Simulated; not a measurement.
Reactions of C2H6OSeSi (`O[SiH2]C=C[SeH]`).

Isolated molecules relaxed with PBE0-D4/def2-TZVP; ΔE leaves out vibrations. CBS: MP2 limit from def2 TZ/QZ plus the TZ coupled-cluster correction, frozen cores. This one scheme is used for every species. Double bonds are as drawn, so ΔE can hold a change between cis and trans. DFT in def2-TZVPP. For Ga, Se outer-core shells are correlated without core-valence functions, which leaves a few kJ/mol of doubt a bond. Scalar relativity is left out up to krypton. One conformer a species, not always the lowest. Close contacts that the SMILES don't draw, and that count in the energies: Se···Si 2.66 Å in `O[SiH]1C[Se]C1`.

```tsv
reaction	CCSD(T)/CBS(def2) (kJ/mol)
`O[SiH2]/C=C/[SeH]` + H₂O → `O/C=C/[SiH2]O` + H₂Se	20
`O[SiH2]/C=C/[SeH]` → `O[SiH]1C[Se]C1`	?
`O[SiH2]/C=C/[SeH]` + `FC(F)(F)[SiH3]` → `FC(F)(F)[SeH]` + `O[SiH2]/C=C/[SiH3]`	3
`O[SiH2]/C=C/[SeH]` + `ClC1=NCO1` → `[SeH]C1=NCO1` + `O[SiH2]/C=C/Cl`	-2
`O[SiH2]/C=C/[SeH]` + `[CH3][AlH][OH]` → `[CH3][Al]([OH])[SeH]` + `C=C[SiH2]O`	-160
`O[SiH2]/C=C/[SeH]` + `O=CO` → `O=C[SeH]` + `O/C=C/[SiH2]O`	54
`O[SiH2]/C=C/[SeH]` + `OPO` → `OP(O)[SeH]` + `C=C[SiH2]O`	?
`O[SiH2]/C=C/[SeH]` → `C=C[Se][SiH2]O`	-61
`O[SiH2]/C=C/[SeH]` + `[NH2][GaH][SiH2]O` → `[NH2][GaH][SeH]` + `O[SiH2]/C=C\[SiH2]O`	?
`O[SiH2]/C=C/[SeH]` + CH₃OH → `CO/C=C\[SeH]` + `O[SiH3]`	65
```

**Question.** Fill in the missing values. (Estimate.)

**Answer.** The calculation gave: `O[SiH2]/C=C/[SeH]` → `O[SiH]1C[Se]C1`: -88.5 kJ/mol; `O[SiH2]/C=C/[SeH]` + `OPO` → `OP(O)[SeH]` + `C=C[SiH2]O`: -59.5 kJ/mol; `O[SiH2]/C=C/[SeH]` + `[NH2][GaH][SiH2]O` → `[NH2][GaH][SeH]` + `O[SiH2]/C=C\[SiH2]O`: -141.2 kJ/mol.

Largest T1 diagnostic: 0.016, for `O=CO`.

Wall times of runs on species here (3 to 14 atoms): PBE0-D4/def2-TZVPP single point (25 runs), 0.2 to 51 s each on 2 to 4 threads, plus one NVIDIA H100 GPU for one of the runs; CCSD(T)/def2-TZVPP single point (25 runs), 0.3 s to 8.7 min each on 2 to 4 threads, plus one NVIDIA H100 GPU for one of the runs. They ran on various AMD EPYC, Arm Neoverse and Intel Xeon processors (where recorded). Some hosts and some GPUs were shared with other jobs. The program was a development build.
